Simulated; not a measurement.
Reactions of `FCC=[Se]`.

Gas-phase electronic energies from the program, PBE0-D4/def2-TZVP geometries. CBS: MP2 limit from def2 TZ/QZ plus the TZ coupled-cluster correction, frozen cores. This one scheme is used for every species, atoms too. DFT in def2-TZVPP. No spin–orbit coupling; open shells (•) take unrestricted orbitals. Spin–orbit coupling would lower the free atoms: a little for C, F; clearly for Se. Bonds to Br, Se are less sure, by a few kJ/mol each and by 10 to 20 or more in all where they break to atoms, as the def2 sets lack core-valence functions. Scalar relativity is left out up to krypton. One conformer a species, not always the lowest.

```csv
reaction,CCSD/CBS(def2) (kJ/mol),PBE0-D4 (kJ/mol),HF/CBS(def2) (kJ/mol)
`FCC=[Se]` + H₂ → `CC=[Se]` + H–F,-123,-114,-118
`FCC=[Se]` → `C=[Se]` + `[CH]F`,376,410,333
`FCC=[Se]` + HCl → `ClCC=[Se]` + H–F,-29,-23,-9
`FCC=[Se]` + NH₃ → `NC=[Se]` + fluoromethane,-42,-57,-63
`FCC=[Se]` + `BCS` → `BCSCF` + `C=[Se]`,7,11,11
`FCC=[Se]` + `OC(F)(F)F` → `FCOC(F)(F)F` + `C=[Se]`,35,42,25
`FCC=[Se]` → `FC=[Se]` + `[CH2]` (triplet),410,412,281
`FCC=[Se]` → 2 C• + F• + 3 H• + Se•,2502,2569,1759
`FCC=[Se]` + HBr → `[Se]=CBr` + fluoromethane,23,20,32
```

Task: Give the CCSD(T)/CBS values in the same order. (Estimate.)

Result: The calculation gave: -121, 379, -33, -41, 6, 36, 418, 2558, 19 kJ/mol.

Largest T1 diagnostic: 0.018, for `[CH]F`.

Wall times of runs on species here (2 to 11 atoms): PBE0-D4/def2-TZVPP single point (19 runs), 0.05 to 6.5 s each; CCSD(T)/def2-TZVPP single point (19 runs), 0.1 s to 5 min each; PBE0-D4/def2-TZVP relaxation (19 runs), 0.15 to 80 s each; PBE0-D4/def2-TZVP vibrational analysis (18 runs), 0.15 s to 5 min each. They ran on 2 to 4 threads of various AMD EPYC and Arm Neoverse processors (where recorded). Some hosts were shared, and the program was a development build.
